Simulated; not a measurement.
Values are calculated unless marked as measured or tabulated.
Pa III, 89 electrons, occupied as [Rn] 5f2 6f1 (not the ground configuration). Level of theory: Dirac Kohn-Sham, BLYP, spin-unpolarised, spherical densities, finite nucleus; open shells are shared between the two j in proportion to 2j + 1; Fermi nuclear charge, rms radius 5.6995 fm (a radial shooting solver on a logarithmic mesh with Libxc functionals).

Unscreened Slater integrals over Kohn-Sham orbitals (hartree). Large and small components are both included.

| integral | value |
|---|---|
| F0(6f7/2,6f7/2) | 0.14878 |
| F2(6f7/2,6f7/2) | 0.080919 |
| F4(6f7/2,6f7/2) | 0.054482 |
| F6(6f7/2,6f7/2) | 0.040513 |
| F0(6f7/2,6f5/2) | 0.14943 |
| F2(6f7/2,6f5/2) | 0.081273 |
| F4(6f7/2,6f5/2) | 0.054681 |
| G2(6f7/2,6f5/2) | 0.081254 |
| G4(6f7/2,6f5/2) | 0.054674 |
| G6(6f7/2,6f5/2) | 0.040642 |
| F0(6f7/2,5f7/2) | 0.19321 |
| F2(6f7/2,5f7/2) | 0.030410 |
| F4(6f7/2,5f7/2) | 0.012512 |
| F6(6f7/2,5f7/2) | 0.0077615 |
| G0(6f7/2,5f7/2) | 0.010022 |
| G2(6f7/2,5f7/2) | 0.010663 |
| G4(6f7/2,5f7/2) | 0.0080424 |
| G6(6f7/2,5f7/2) | 0.0061955 |
| F0(6f7/2,5f5/2) | 0.19356 |
| F2(6f7/2,5f5/2) | 0.029722 |
| F4(6f7/2,5f5/2) | 0.012216 |
| G2(6f7/2,5f5/2) | 0.010635 |
| G4(6f7/2,5f5/2) | 0.0079782 |
| G6(6f7/2,5f5/2) | 0.0061375 |
| F0(6f5/2,6f5/2) | 0.15011 |
| F2(6f5/2,6f5/2) | 0.081657 |
| F4(6f5/2,6f5/2) | 0.054909 |
| F0(6f5/2,5f7/2) | 0.19445 |
| F2(6f5/2,5f7/2) | 0.030600 |
| F4(6f5/2,5f7/2) | 0.012457 |
| G2(6f5/2,5f7/2) | 0.010296 |
| G4(6f5/2,5f7/2) | 0.0078131 |
| G6(6f5/2,5f7/2) | 0.0060299 |
| F0(6f5/2,5f5/2) | 0.19479 |
| F2(6f5/2,5f5/2) | 0.029874 |
| F4(6f5/2,5f5/2) | 0.012134 |
| G0(6f5/2,5f5/2) | 0.0096134 |
| G2(6f5/2,5f5/2) | 0.010239 |
| G4(6f5/2,5f5/2) | 0.0077315 |
| F0(5f7/2,5f7/2) | 0.59811 |
| F2(5f7/2,5f7/2) | 0.29235 |
| F4(5f7/2,5f7/2) | 0.18832 |
| F6(5f7/2,5f7/2) | 0.13723 |
| F0(5f7/2,5f5/2) | 0.60547 |
| F2(5f7/2,5f5/2) | 0.29612 |
| F4(5f7/2,5f5/2) | 0.19084 |
| G2(5f7/2,5f5/2) | 0.29585 |
| G4(5f7/2,5f5/2) | 0.19070 |
| G6(5f7/2,5f5/2) | 0.13901 |
| F0(5f5/2,5f5/2) | 0.61310 |
| F2(5f5/2,5f5/2) | 0.30021 |
| F4(5f5/2,5f5/2) | 0.19361 |

Run time: the calculation behind this took 0.29 s of wall time on one thread (processor not recorded).
